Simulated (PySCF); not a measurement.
H2BO2, charge +1, singlet, at a GFN2-xTB geometry (a state made from the parent by changing its charge). Base run: HF/3-21G (PySCF).

Input for PySCF:
```python
from pyscf import gto, scf

mol = gto.M(
    atom='''
O     1.14874976    0.11439315   -0.40506239
B     0.00000000    0.00000000   -0.00000000
O    -1.14874976   -0.11439315    0.40506239
H     2.04754253    0.12724680   -0.72918209
H    -2.04754253   -0.12724680    0.72918209
''',
    basis='3-21g',
    charge=1,
    verbose=4,
)

mf = scf.RHF(mol)
mf.kernel()
```

Each row names what was changed in the base input (with any setting that the change needs).

```csv
change,ΔE vs base (mEh),SCF cycles
base,0.000,8
solver = newton,0.000,-
DIIS = ADIIS,0.000,14
init_guess = 1e,0.000,10
diis = off (with mf.max_cycle = 100),0.000,18
conv_tol_grad = 1e-7,0.000,10
damp = 0.5; diis_start_cycle = 5,0.000,10
conv_tol = 1e-4,0.000,5
DIIS = EDIIS,0.000,26
diis_space = 2,0.000,11
conv_tol = 1e-11,0.000,9
init_guess = sap,0.000,7
diis_space = 12,0.000,8
```
